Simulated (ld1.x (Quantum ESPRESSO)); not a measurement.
PBEsol TM dataset for neodymium, fully relativistic all-electron reference.

Nd, norm-conserving Troullier–Martins (Kleinman–Bylander form), made with ld1.x (Quantum ESPRESSO) 7.5 (PBEsol, fully relativistic). Core [Kr], reference 4d10 4f3 5s2 5p6 5d1 6s2 6p0. Waves: 5s (bound): rc 1.55 bohr; 5p (bound): rc 2.00 bohr; 4d (bound): rc 0.80 bohr; 4f (bound): rc 1.00 bohr. Local part: all-electron potential smoothed inside 1.10 bohr (lloc = -1). Core correction: Bessel-smoothed model core, default radius (core density twice the valence density).

Open shells are filled in proportion to 2j + 1 (rel_dist='average').

Occupied shells without a wave of their own: 5d, 6s. They enter only through the test configuration that unscreens the potential, and ld1.x also counts them in the model core charge.

All-electron outer shells of the reference configuration (PBEsol, scalar-relativistic, ld1.x):

```csv
shell,level (eV),outermost node (bohr),outermost maximum (bohr)
4s,-309.43,0.31,0.57
4p,-232.46,0.32,0.59
4d,-123.03,0.29,0.62
5s,-43.72,0.72,1.31
5p,-24.68,0.77,1.46
4f,-6.94,–,0.65
6s,-3.89,1.74,3.60
5d,-2.94,0.87,2.08
6p,-1.33,2.07,4.74
```

(1) Does the generator finish with these settings?

Results:

(1) No. ld1.x (Quantum ESPRESSO) 7.5 stopped with "run_pseudo: Errors in PS-KS equation": the pseudo-atom solver did not find the valence states with the expected number of nodes, which is the usual sign of a ghost state. Before that it printed "Warning: n=2, l=0 expected 1 nodes, found 2".

The calculation behind this lasted 1.8 s of wall time on one thread (processor not recorded).
